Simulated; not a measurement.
Ideal-gas functions of H4INSSi (`N[SiH](S)I`) at 400 K and 1 bar, from a frequency run at PBE0-D4/def2-TZVP.

Molar mass 205.1 g/mol, point group C1 (symmetry number 1), electronic degeneracy 1, moments of inertia 126.626, 467.964, 567.013 u Å². Harmonic wavenumbers (cm⁻¹, unscaled): 128, 172, 205, 225, 314, 338, 435, 529, 705, 744, 805, 897, 913, 1576, 2253, 2722, 3599, 3697.

Use S(trans) = R[1.5 ln M + 2.5 ln T − 1.1517]; rotational temperatures θ = 24.2544 K / I; S(rot) = R[ln(√π/σ · √(T³/θAθBθC)) + 1.5]; for each mode x = 1.438777 ν̃/T, S = R[x/(eˣ − 1) − ln(1 − e⁻ˣ)] and H = RT x/(eˣ − 1); 1 cm⁻¹ = 0.0119627 kJ/mol; R = 8.31446 J/(mol·K).

**Question.** By hand: the entropy, in J/(mol·K).

**Answer.** Translation 181.4. Rotation: θ = 0.1915, 0.0518, 0.0428 K, giving 124.2. Vibration, mode by mode: 14.84, 12.44, 11.03, 10.30, 7.73, 7.18, 5.39, 4.12, 2.50, 2.24, 1.88, 1.45, 1.38, 0.19, 0.02, 0.01, 0.00, 0.00, in all 82.7. Electronic 0.0. Sum 388.3 J/(mol·K).

**Question.** By hand: H − E and G − E in kJ/mol, counted from the electronic energy.

**Answer.** Zero-point energy ½ × 20257 × 0.0119627 = 121.2; thermal vibration 18.3; translation, rotation and pV give 4 RT = 13.3. H − E = 152.8 kJ/mol, and G − E = 152.8 − 400 × 388.3/1000 = -2.5 kJ/mol.

Vibration gives 21 % of the entropy, 14.8 J/(mol·K) of it from the mode under 150 cm⁻¹: soft modes count most, and the harmonic formula is weakest for them. The sum counts one conformer and one mirror image; others add a mixing term.

Wall times of runs on this molecule (8 atoms): PBE0-D4/def2-TZVP relaxation, 32 s; PBE0-D4/def2-TZVP vibrational analysis, 1.9 min. They ran on 4 threads of Arm Neoverse V1. The hosts were shared with other jobs. The program was a development build.
